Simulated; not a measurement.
Results of a calculation; reference values are marked as such.
Pa LXXIX, 13 electrons, occupied as [Ne] 3s2 3p1 (the NIST ground configuration).

Level of theory: Dirac Kohn-Sham, relativistic LDA (MacDonald-Vosko exchange, VWN5 correlation), spin-unpolarised, spherical densities, finite nucleus; open shells fill j = l - 1/2 first; Fermi nuclear charge, rms radius 5.6995 fm (a radial shooting solver on a logarithmic mesh with Libxc functionals).

Energy parts (hartree):
total: -18927.0792
kinetic: 24238.6202
electron-nucleus: -44394.8838
Hartree: 1363.0917
exchange-correlation: -133.9072

Orbitals (lengths in bohr, moments of r in powers of bohr):
| orbital | occ. | eigenvalue (hartree) | <r^4> |
|---|---|---|---|
| 1s1/2 | 2 | -4385.804 | 2.112e-07 |
| 2s1/2 | 2 | -1029.825 | 0.00002723 |
| 2p1/2 | 2 | -1007.253 | 0.00001546 |
| 2p3/2 | 4 | -872.5638 | 0.00002793 |
| 3s1/2 | 2 | -419.6477 | 0.0007381 |
| 3p1/2 | 1 | -411.5813 | 0.0005986 |
| 3p3/2 | 0 | -374.4845 | 0.0008775 |

The highest occupied level is 3p1/2 at -11199.7 eV. For comparison, the ionisation energy in NIST's Atomic Spectra Database is 11290 eV (theoretical). In exact Kohn-Sham theory the highest level is minus the ionisation energy, but local and semilocal functionals leave it too shallow, through self-interaction and a potential that decays too fast; potentials with the right tail come closer. Summed over all electrons, <r^2> = 0.09328 bohr^2, which gives a Langevin (diamagnetic) susceptibility term of -0.0739 x 10^-6 cm^3/mol.

Beside tabulated values, note that spin-unpolarised runs miss the spin-polarisation part of the exchange energy of open shells.

The calculation behind this took 0.04 s (wall time) on one thread (processor not recorded).
